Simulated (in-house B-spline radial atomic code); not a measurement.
# Excitations of Po6+ by several methods

Full response, energies in eV; labels give the largest channel, * marks a mixed state, a dash one above the method's threshold, and an imaginary frequency an unstable closed-shell reference. Computed with a B-spline radial code for spherical atoms: linear response of the closed shell [Xe] 4f14 5d10 with each method's own kernel (bare exchange for TDHF, static screening on G0W0 levels for BSE, the adiabatic kernel for functionals); scalar-relativistic (spin-free one-electron X2C), finite nucleus, no spin-orbit coupling, no double excitations, S, P, D and F terms only; shells from n = 3 respond. Only terms of natural parity with L up to 3 were computed.

Spin-orbit coupling is strong here, so these LS terms don't match observed levels.

```csv
method,5d → 6s 3D,5d → 6s 1D,5d → 6p 3P,α (bohr³)
TDHF,25.747,27.067,41.46,2.189
BSE on G0W0@HF,25.061,26.284,41.35,2.132
LDA VWN5,22.820,23.904,39.21,2.298
PBE,22.914,24.063,39.09,2.293
PBE0,23.819,24.980,39.97,2.258
B3LYP (VWN-RPA),23.184,24.380,39.20,2.278
CAM-B3LYP,23.175,24.368,39.13,2.278
LC-wPBE,?,?,?,?
wB97X,24.309,25.273,40.83,2.264
HSE06,23.785,24.944,39.92,2.261
BHandHLYP,24.111,25.348,39.97,2.24
BLYP,22.399,23.616,38.38,2.308
PBEsol,?,?,?,?
BP86,23.061,24.197,39.47,2.295
LDA exchange-only,22.231,23.492,38.28,2.324
B97-1,23.839,24.837,40.22,2.263
RPBE,22.977,24.129,39.07,2.29
OLYP,23.201,24.435,39.06,2.261
```

(1) What does PBEsol give?

(2) What does LC-wPBE give?

## Answers

(1) 5d → 6s 3D: 22.974; 5d → 6s 1D: 24.127; 5d → 6p 3P: 39.24; α: 2.293 (eV, bohr³).

(2) 5d → 6s 3D: 23.366; 5d → 6s 1D: 24.519; 5d → 6p 3P: 39.50; α: 2.276 (eV, bohr³).

Time and hardware: 16 timed runs behind this needed 3.5 to 6.5 s of wall time each (median 4.7 s), on one thread of Intel Xeon Platinum 8375C (Ice Lake). The hosts were shared with other jobs, which can slow a run.
